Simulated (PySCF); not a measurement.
A PySCF script (with the pyscf-properties extension) for the NMR shieldings of TiCp*F3 (C[c]12->[Ti+]345([F])([F])([F])<-[c]1(C)[c]->3(C)[c-]->4(C)[c]->52C, C10H15F3Ti), on a PBE0-D3(BJ)/def2-SVP geometry:

```python
import basis_set_exchange as bse
import numpy as np
from pyscf import gto, dft
from pyscf.prop import nmr

atoms = """
Ti   -0.043905    0.146833   -1.617049
C    -1.565582   -2.226627    0.194244
C    -0.715804   -1.007129    0.313875
C     0.712230   -1.015242    0.267311
C     1.538205   -2.243948    0.081863
C     1.166790    0.327346    0.386267
C     2.578736    0.805623    0.373057
C     0.018719    1.166791    0.469753
C     0.017389    2.657452    0.547721
C    -1.143947    0.340505    0.448909
C    -2.544390    0.846822    0.507444
H    -1.396266   -2.906293    1.044689
H    -1.326965   -2.775504   -0.729452
H    -2.634499   -1.977148    0.171085
H     2.596578   -2.002568   -0.082375
H     1.186035   -2.823357   -0.784818
H     1.475624   -2.897102    0.967491
H     2.747056    1.502846   -0.461152
H     2.824037    1.323163    1.313469
H     3.284039   -0.026644    0.253335
H     0.975159    3.078450    0.213283
H    -0.154093    2.997620    1.582664
H    -0.778660    3.088437   -0.077070
H    -2.718275    1.594553   -0.280715
H    -2.748537    1.319628    1.481176
H    -3.273856    0.038835    0.365236
F     1.419107    0.862837   -2.302597
F    -1.369120    1.173994   -2.181878
F    -0.245315   -1.412363   -2.435236
"""
names = {"Ti": "pcSseg-2", "C": "pcSseg-1", "H": "pcSseg-1", "F": "pcSseg-1"}
basis = {el: gto.basis.parse(bse.get_basis(n, elements=[el], fmt="nwchem")) for el, n in names.items()}
mol = gto.M(atom=atoms, basis=basis, charge=0, verbose=0)
mf = dft.RKS(mol, xc="PBE0")
mf.grids.level = 2
mf.grids.alignment = dft.numint.BLKSIZE   # the property module wants whole blocks of grid points
mf.conv_tol = 1e-9
mf.kernel()

calc = nmr.RKS(mf)   # GIAO
C = mf.mo_coeff
Co = C[:, mf.mo_occ > 0]
resp = mf.gen_response(singlet=True, hermi=2)
def vind(x):   # induced exchange potential for any number of trial vectors
    d = np.einsum("pi,xij,qj->xpq", C, 2 * x.reshape(-1, C.shape[1], Co.shape[1]), Co, optimize=True)
    return np.einsum("xpq,pi,qj->xij", resp(d - d.transpose(0, 2, 1)), C, Co, optimize=True).ravel()
mo1, _ = nmr.rhf.solve_mo1(calc, with_cphf=vind)
sigma = calc.kernel(mo1)
for i, s in enumerate(sigma):   # ppm
    w = np.linalg.eigvalsh((s + s.T) / 2)
    print("%2d %-2s iso %8.1f  s11 %8.1f  s22 %8.1f  s33 %8.1f" % (i, mol.atom_pure_symbol(i), w.mean(), *w))
```

Task: Give the expected output.

Result: 
```
 0 Ti iso     60.0  s11      0.6  s22      7.4  s33    171.9
 1 C  iso    172.1  s11    157.6  s22    174.2  s33    184.6
 2 C  iso     51.9  s11     -4.4  s22     16.8  s33    143.1
 3 C  iso     52.5  s11     -2.6  s22     17.3  s33    142.7
 4 C  iso    172.0  s11    157.9  s22    173.8  s33    184.4
 5 C  iso     53.4  s11     -2.3  s22     19.3  s33    143.2
 6 C  iso    172.5  s11    158.7  s22    175.1  s33    183.8
 7 C  iso     53.3  s11     -1.3  s22     18.0  s33    143.3
 8 C  iso    171.8  s11    159.0  s22    172.5  s33    183.9
 9 C  iso     52.5  s11     -4.1  s22     17.5  s33    144.1
10 C  iso    172.4  s11    158.1  s22    175.0  s33    184.2
11 H  iso     29.3  s11     24.4  s22     27.1  s33     36.5
12 H  iso     28.9  s11     24.4  s22     27.7  s33     34.5
13 H  iso     29.1  s11     23.0  s22     29.8  s33     34.4
14 H  iso     29.1  s11     23.1  s22     29.9  s33     34.3
15 H  iso     29.0  s11     24.2  s22     28.3  s33     34.7
16 H  iso     29.3  s11     24.5  s22     26.8  s33     36.7
17 H  iso     28.8  s11     24.8  s22     27.1  s33     34.4
18 H  iso     29.3  s11     24.2  s22     27.3  s33     36.5
19 H  iso     29.1  s11     23.1  s22     29.6  s33     34.5
20 H  iso     29.2  s11     23.4  s22     29.9  s33     34.3
21 H  iso     29.3  s11     25.0  s22     26.2  s33     36.9
22 H  iso     29.2  s11     24.0  s22     29.0  s33     34.6
23 H  iso     28.8  s11     24.6  s22     27.5  s33     34.3
24 H  iso     29.4  s11     24.4  s22     27.0  s33     36.7
25 H  iso     29.1  s11     23.1  s22     29.7  s33     34.6
26 F  iso    -50.4  s11   -332.3  s22    -87.8  s33    268.9
27 F  iso    -46.3  s11   -338.8  s22    -69.0  s33    269.0
28 F  iso    -39.6  s11   -347.2  s22    -42.7  s33    271.1
```

These numbers come from an equivalent density-fitted implementation of the same equations, which agrees with the script to about 0.01 ppm for H and up to a few tenths of a ppm for heavy atoms, so last digits may differ.

Task: Turn these shieldings into chemical shifts. Chemical shifts δ = σref − σ; ⁴⁹Ti (σref -940.31) vs TiCl4; ¹³C (σref 184.41) and ¹H (σref 31.27) vs TMS; ¹⁹F (σref 177.25) against CFCl3, all at this level.

Result: Averaging equivalent atoms: Ti 0: -1000; C 2/3/5/7/9: 131.7; C 1/4/6/8/10: 12.2; H 11/12/13/14/15/16/17/18/19/20/21/22/23/24/25: 2.14; F 26/27/28: 222.7 ppm. Unscaled 19F shifts against computed CFCl3 carry errors that often reach 10 to 50 ppm.

Size and cost of the density-fitted run: 369 basis functions, 7.3 min wall time (15 min CPU) on 2 threads of an Intel Xeon, shared host; peak memory 3.3 GiB.
